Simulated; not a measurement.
Neutral meitnerium, configuration [Rn] 5f13 6d9 7s1 (a chosen configuration; the ground configuration is not known). Method: Dirac Kohn-Sham, PBE, spin-unpolarised, spherical densities, point nucleus; open shells fill j = l - 1/2 first; computed with a radial shooting solver on a logarithmic mesh with Libxc functionals.

Normalised radial functions P(r) = r R(r) (large component), r in bohr:

```
   r/bohr * 6d5/2 (the largest magnitude, 0.778, reaches the edge; | marks zero)
 0.001382                             *
 0.001609                             *
 0.001888                             *
 0.002216                             *
 0.002579                             *
 0.003027                             *
 0.003524                             *
 0.004135                             *
 0.004814                             *
 0.005649                             *
 0.006577                             *
 0.007718                             *
 0.009057                             *
  0.01054                             *
  0.01237                             *
   0.0144                             |*
   0.0169                             |*
  0.01968                             |*
  0.02309                             | *
  0.02688                             | *
  0.03155                             |  *
  0.03702                             |   *
   0.0431                             |   *
  0.05058                             |    *
  0.05888                             |     *
   0.0691                             |     *
  0.08044                             |     *
   0.0944                             |    *
   0.1099                             |  *
    0.129                            *|
   0.1513                         *   |
   0.1762                      *      |
   0.2068                    *        |
   0.2407                     *       |
   0.2825                         *   |
   0.3288                             |*
   0.3859                             |      *
   0.4492                             |          *
   0.5272                             |            *
   0.6186                             |         *
   0.7202                             |  *
   0.8452                       *     |
   0.9839               *             |
    1.155       *                     |
    1.344   *                         |
    1.577  *                          |
    1.836   *                         |
    2.155      *                      |
    2.529          *                  |
    2.944              *              |
    3.455                  *          |
    4.022                      *      |
     4.72                        *    |
    5.495                          *  |
    6.448                           * |
    7.507                            *|
    8.809                             *
```

6d5/2: eigenvalue -4.881 eV, 3 radial nodes at r = 0.126, 0.321, 0.764 bohr, <r> = 2.05 bohr, 90 % of the charge inside 3.21 bohr.

The run behind this took 0.18 s (wall time) on one thread (processor not recorded).
